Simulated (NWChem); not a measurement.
System: C$_{2}$H$_{10}$Al$_{2}$; SMILES of its parts [CH3][AlH2].[CH3][AlH2]

```xyz
14

Al    -0.0014    -1.2861     0.0183
Al     0.0014     1.2861     0.0183
C      1.6795    -0.0017    -0.2782
H      2.2037    -0.8547     0.1946
H      2.2057     0.8499     0.1950
H      1.9482    -0.0018    -1.3451
H     -0.0018    -1.8092     1.5184
H     -0.0022    -2.2369    -1.2512
C     -1.6795     0.0017    -0.2782
H     -2.2037     0.8547     0.1946
H     -2.2057    -0.8499     0.1950
H     -1.9482     0.0018    -1.3451
H      0.0018     1.8092     1.5184
H      0.0022     2.2369    -1.2512
```
Atoms are numbered in this order, from 1.

Computed with NWChem. Coordinates come from a PBE0/def2-SVP optimisation. Level: PBE0/aug-cc-pVDZ; rows give the wavelength of the field.

```tsv
field	isotropic polarisability (bohr³)	anisotropy (bohr³)
static	85.2	10.7
1065 nm	(withheld)	10.8
589 nm	88.5	11.2
```

### Question
What belongs in the gaps?

### Answer

- 1065 nm, isotropic polarisability (bohr³): 86.2
